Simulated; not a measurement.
Input (CCSD(T)/aug-cc-pVDZ):

Input:
```yaml
crystal:
  periodic: [false, false, false]
  atoms:
    - {symbol: C, position_ang: [-1.85426733, 0.16959933, 0.15915329]}
    - {symbol: C, position_ang: [-0.42817483, -0.14043422, -0.20349939]}
    - {symbol: O, position_ang: [-0.07230831, -0.83387966, -1.12113626]}
    - {symbol: O, position_ang: [0.42913392, 0.46702689, 0.64298674]}
    - {symbol: C, position_ang: [1.82311297, 0.23895862, 0.38704490]}
    - {symbol: H, position_ang: [-2.52230582, -0.33652117, -0.53162408]}
    - {symbol: H, position_ang: [-2.02171473, 1.24668551, 0.11879386]}
    - {symbol: H, position_ang: [-2.05722758, -0.15398592, 1.18076024]}
    - {symbol: H, position_ang: [2.09237989, 0.59834537, -0.60548024]}
    - {symbol: H, position_ang: [2.35607642, 0.79512628, 1.15308032]}
    - {symbol: H, position_ang: [2.05416205, -0.82357041, 0.45347323]}
basis:
  gaussian:
    orbitals: aug-cc-pVDZ
magnetization: {spin_polarized: true, initial_magnetization: 2}
correlation: {method: ccsd_t, electrons: outside_noble_gas}
```

Output:

```
Functional definition: HF
integrals: 1.00 GiB planned
1656 factors; integrals over basis functions are off by at most 6.5e-4 eV
mean field: 0.87 GiB planned
mean field evaluation 1: about -7248.6658 eV, gradient 3.2e1 eV
mean field evaluation 2: about -7248.6676 eV, gradient 3.2e1 eV
mean field evaluation 4: about -7254.9839 eV, gradient 5.8e0 eV
mean field evaluation 8: about -7255.8891 eV, gradient 1.7e0 eV
mean field evaluation 16: about -7256.5034 eV, gradient 1.4e-1 eV
mean field evaluation 32: about -7255.8853 eV, gradient 1.7e0 eV
mean field evaluation 64: about -7254.6335 eV, gradient 2.9e0 eV
mean field evaluation 96: about -7254.6979 eV, gradient 1.4e-2 eV
mean field evaluation 128: about -7255.0808 eV, gradient 2.2e0 eV
mean field evaluation 160: about -7254.7332 eV, gradient 6.7e-3 eV
mean field evaluation 192: about -7254.1233 eV, gradient 3.2e0 eV
mean field evaluation 224: about -7256.0560 eV, gradient 4.7e0 eV
mean field evaluation 256: about -7255.5478 eV, gradient 1.8e-1 eV
mean field evaluation 288: about -7254.7169 eV, gradient 1.4e0 eV
mean field evaluation 320: about -7254.7477 eV, gradient 2.1e0 eV
mean field evaluation 352: about -7254.6980 eV, gradient 1.9e-3 eV
mean field evaluation 384: about -7253.8221 eV, gradient 2.5e0 eV
mean field -7257.41556934 eV, -266.7051029204 hartree, gradient 1.3e-6 eV, S^2 2.019660; 9 other end points of the search recorded, 0 dependent functions left out
determinant -7257.41556934 eV, -266.7051029204 hartree, with singles and doubles -7279.65041070 eV, -267.5222182690 hartree
determinant -7256.50231619 eV, -266.6715414860 hartree, with singles and doubles -7278.68466121 eV, -267.4867276298 hartree
determinant -7255.55180447 eV, -266.6366108245 hartree, with singles and doubles -7278.00992539 eV, -267.4619315457 hartree
determinant -7254.73316330 eV, -266.6065263164 hartree, with singles and doubles -7276.98460250 eV, -267.4242516246 hartree
determinant -7254.69796280 eV, -266.6052327221 hartree, with singles and doubles -7277.29187151 eV, -267.4355435522 hartree
determinant -7254.59065513 eV, -266.6012892379 hartree, with singles and doubles -7276.85290472 eV, -267.4194118204 hartree
5 core orbitals not correlated
reference -7257.41556934 eV, -266.7051029204 hartree; 16, 14 occupied and 148, 150 virtual orbitals, 1656 factors
second order -20.66255813 eV of doubles, -0.00000000 eV of singles
coupled cluster: 4.86 GiB planned
cycle   1  -22.17890718 eV  change   -8.0e-1 eV  update   3.6e-2
cycle   2  -22.22548087 eV  change   -4.7e-2 eV  update   9.3e-3
cycle   3  -22.23148093 eV  change   -6.0e-3 eV  update   6.5e-3
cycle   4  -22.23493329 eV  change   -3.5e-3 eV  update   2.7e-3
cycle   5  -22.23663067 eV  change   -1.7e-3 eV  update   1.7e-3
cycle   6  -22.23789438 eV  change   -1.3e-3 eV  update   7.2e-4
cycle   7  -22.23841085 eV  change   -5.2e-4 eV  update   3.1e-4
cycle   8  -22.23857628 eV  change   -1.7e-4 eV  update   1.3e-4
cycle   9  -22.23861752 eV  change   -4.1e-5 eV  update   5.9e-5
cycle  10  -22.23862606 eV  change   -8.5e-6 eV  update   2.8e-5
perturbative correction -0.71934476 eV, -0.0264354325 hartree
Total energy: -7280.37354017 eV, -267.5487927868 hartree
```

This state (charge 0, triplet) is run at the relaxed geometry of the species with charge 0 and multiplicity 1, and is a spin state other than that species' own.
